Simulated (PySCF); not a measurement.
A species of formula C4H10N2SSi has this rotational fingerprint, computed with PBE0/pcSseg-1 in PySCF (dipole) on a GFN2-xTB geometry, gas phase:

```
Rotational constants : A = 1863, B = 849.2, C = 622.5 MHz
Dipole components    : |μa| = 3.87 D, |μb| = 3.30 D, |μc| = 1.40 D
Inertial defect      : -54.57 u·Å²
κ                    : -0.63
```

Question: Which candidate fits, each taken in the one conformer that was computed?
A. `[CH3:1][N:2]([CH2:3][CH2:4][C:5]#[N:6])[SiH2:7][SH:8]` with C1–N2–C3–C4 79°, N2–C3–C4–C5 -177°, C1–N2–Si7–S8 177°, N2–Si7–S8–H -173°
B. `[H]/[N:4]=[C:3](\[N:2]=[CH2:1])[CH2:5][CH2:6][S:7][SiH3:8]` with C1–N2–C3–N4 87°, N2–C3–C5–C6 -176°, C3–C5–C6–S7 76°, C5–C6–S7–Si8 -88°
C. `[H]/[N:1]=[CH:2]/[C:3](=[N:4]\[H])[CH2:5][CH2:6][S:7][SiH3:8]` with N1–C2–C3–N4 174°, C2–C3–C5–C6 -178°, C3–C5–C6–S7 73°, C5–C6–S7–Si8 -90°

Answer: A. It is CN(CCC#N)[SiH2]S, an asymmetric top, point group C1. The candidates at the same level (rigid rotor, commonest isotopes):

```csv
SMILES,A (MHz),B (MHz),C (MHz),μa (D),μb (D),μc (D),Δ (u·Å²),point group,rotor
[H]/N=C(\C=N\[H])CCS[SiH3],2633,838.6,699.0,4.17,2.27,0.72,-71.52,C1,asymmetric top
[H]/N=C(/CCS[SiH3])N=C,2717,836.4,690.3,5.60,0.02,1.64,-58.10,C1,asymmetric top
CN(CCC#N)[SiH2]S,1863,849.2,622.5,3.87,3.30,1.40,-54.57,C1,asymmetric top
```

`[H]/N=C(/CCS[SiH3])N=C` has A 46 % too high; `[H]/N=C(\C=N\[H])CCS[SiH3]` has A 41 % too high. No structure here is proved a minimum.

Run times: 3 timed runs behind this (PBE0/pcSseg-1 NMR shielding; inputs of 18 atoms) took 34 to 84 s of wall time each, on one thread of Intel Xeon Platinum 8488C or Intel Xeon at 2.5 GHz. The hosts were shared with other jobs.
